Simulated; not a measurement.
Ir I, configuration [Kr] 4d10 4f14 5s2 5p4 5d7 6s2 7s2 (not the ground configuration). All-electron calculation, scalar-relativistic Kohn-Sham, RPBE, spin-polarised, spherical densities, finite nucleus; open shells are filled with parallel spins first (spin-orbit coupling, left out, can overturn this in heavy ions); Fermi nuclear charge, rms radius 5.4032 fm. Program: a radial shooting solver on a logarithmic mesh with Libxc functionals.

Normalised radial functions P(r) = r R(r), r in bohr:

| r | 6s up | 6p up |
|---|---|---|
| 0.0009044 | 0.0276 | 0.0006 |
| 0.001256 | 0.0350 | 0.0011 |
| 0.001743 | 0.0440 | 0.0018 |
| 0.002419 | 0.0541 | 0.0031 |
| 0.003386 | 0.0652 | 0.0054 |
| 0.0047 | 0.0749 | 0.0092 |
| 0.006524 | 0.0809 | 0.0154 |
| 0.009057 | 0.0786 | 0.0252 |
| 0.01257 | 0.0621 | 0.0397 |
| 0.01745 | 0.0260 | 0.0591 |
| 0.02423 | -0.0299 | 0.0807 |
| 0.03363 | -0.0921 | 0.0956 |
| 0.04669 | -0.1261 | 0.0872 |
| 0.06534 | -0.0840 | 0.0351 |
| 0.0907 | 0.0436 | -0.0555 |
| 0.1259 | 0.1684 | -0.1307 |
| 0.1748 | 0.1279 | -0.0973 |
| 0.2426 | -0.1070 | 0.0655 |
| 0.3368 | -0.2578 | 0.1963 |
| 0.4676 | -0.0390 | 0.0885 |
| 0.6491 | 0.3328 | -0.1930 |
| 0.901 | 0.3311 | -0.3180 |
| 1.261 | -0.1755 | -0.0653 |
| 1.75 | -0.6719 | 0.3724 |
| 2.43 | -0.7274 | 0.6356 |
| 3.373 | -0.4301 | 0.5652 |
| 4.682 | -0.1479 | 0.3272 |
| 6.5 | -0.0283 | 0.1249 |
| 9.023 | -0.0023 | 0.0247 |
| 12.53 | -0.0001 | 0.0022 |
| 17.39 | 0.0000 | 0.0001 |

6s up: eigenvalue -15.987 eV, 5 radial nodes at r = 0.0206, 0.0823, 0.212, 0.483, 1.14 bohr, <r> = 2.40 bohr, 90 % of the charge inside 3.46 bohr. 6p up (empty): eigenvalue -7.476 eV, 4 radial nodes at r = 0.0750, 0.216, 0.522, 1.33 bohr, <r> = 3.15 bohr, 90 % of the charge inside 4.70 bohr.

The calculation behind this took 0.58 s of wall time on one thread (processor not recorded).
